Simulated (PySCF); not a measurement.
Compound: C5H7ClSe.
SMILES: `C[Se]/C=C/C=C/Cl`

The closed-shell SCF was solved with PySCF and density fitting under several settings on one GFN2-xTB geometry (grid level 2 and gas phase unless stated).

| settings | basis functions | SCF cycles | E (Eh) | HOMO (eV) | LUMO (eV) | dipole (D) |
| --- | --- | --- | --- | --- | --- | --- |
| PBE0/pcSseg-1 | 185 | 12 | -3055.4821 | -5.86 | -1.02 | 2.25 |
| PBE0/def2-SVPD | 224 | 12 | -3055.2230 | -5.88 | -1.09 | 2.22 |
| BP86/pcSseg-1, energy threshold 1e-11 Eh, level shift 0.3 Eh | 185 | 21 | -3056.4920 | -4.99 | -1.91 | 2.32 |
| BP86/pcSseg-1, grid level 4 | 185 | 14 | -3056.4920 | -4.99 | -1.91 | 2.32 |

Question: Estimate the row for these settings: PBE0/3-21G.

Answer: 
```csv
settings,basis functions,SCF cycles,E (Eh),HOMO (eV),LUMO (eV),dipole (D)
PBE0/3-21G,94,12,-3041.1283,-5.68,-0.69,2.54
```

Question: Over all rows, what range does the HOMO–LUMO gap span?

Answer: From 3.08 eV to 4.99 eV.

Question: And the dipole moment?

Answer: From 2.22 D (PBE0/def2-SVPD) to 2.54 D (PBE0/3-21G); the largest is 1.14 times the smallest, and the median is 2.32 D.

Question: Compare two rows with the functional PBE0: PBE0/pcSseg-1 and PBE0/def2-SVPD. Which energy is lower, and by how much?

Answer: PBE0/pcSseg-1 (185 functions) lies 0.2591 Eh or 163 kcal/mol below PBE0/def2-SVPD (224 functions). The smaller set gives the lower energy; the two sets aren't nested, so the variational bound doesn't order them by size.

Whole jobs, the steps after the SCF included, on one thread of an Arm Neoverse N1, no GPU, on a shared host:

| settings | work after the SCF | wall time | peak memory |
| --- | --- | --- | --- |
| PBE0/pcSseg-1 | shieldings, charges and field gradients, density and orbital grids written | 62 s | 0.81 GiB |
| PBE0/def2-SVPD | 6 singlets by full TDDFT, 2 Tamm–Dancoff triplets, polarisability, density and orbital grids written | 87 s | 0.88 GiB |
| BP86/pcSseg-1, energy threshold 1e-11 Eh, level shift 0.3 Eh | shieldings, charges and field gradients | 83 s | 0.80 GiB |
| BP86/pcSseg-1, grid level 4 | shieldings | 81 s | 0.81 GiB |
| PBE0/3-21G | spin–spin couplings from 12 perturbed nuclei, spin–dipole term left out | 23 s | 0.69 GiB |

Cycle counts include a coarse-grid stage where the run had one.

Conformer computed: `[CH3:1][Se:2]/[CH:3]=[CH:4]/[CH:5]=[CH:6]/[Cl:7]`: C1–Se2–C3–C4 0°, C3–C4–C5–C6 180°.

One conformer stands for the species.
